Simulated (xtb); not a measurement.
xtb input:

```bash
xtb mol.xyz --gfn 2 --ohess tight --chrg 1 --uhf 0
```
mol.xyz:
```
3

O     -0.20357652     0.01245251     0.03769037
Si     1.34694800     0.04497297    -0.02720550
H     -1.12596793     0.01633012     0.02048389
```

Task: What final total energy does it print?

Result: -5.87411 Eh (GFN2-xTB).
